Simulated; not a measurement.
Problem. Charge is removed step by step from the 4s down level of neutral cobalt, starting from [Ar] 3d7 4s(up 1, down 1). All-electron calculation, non-relativistic Kohn-Sham, LDA (Slater exchange, Perdew-Wang correlation), spin-polarised, spherical densities, point nucleus; open shells are filled with parallel spins first. Program: a radial shooting solver on a logarithmic mesh with Libxc functionals. At the starting occupation the eigenvalue is -5.289 eV. Estimate the energy to remove one whole electron from this level, the eigenvalue at the end, and how far E(n) bends from a straight line.

Solution. Delta-SCF 8.524 eV; final eigenvalue -11.792 eV; the deviation from the straight line is -0.818 eV at 0.5 electron removed, the largest on the grid computed. Slater's transition state (half an electron removed) gives 8.514 eV. Integrating minus the eigenvalue over the occupation (Janak's theorem) gives 8.524 eV. The mean slope of the eigenvalue, de/dn, is 6.50 eV per electron.

Cost: 9 timed runs behind this needed 0.09 s of wall time each, on one thread (processor not recorded).
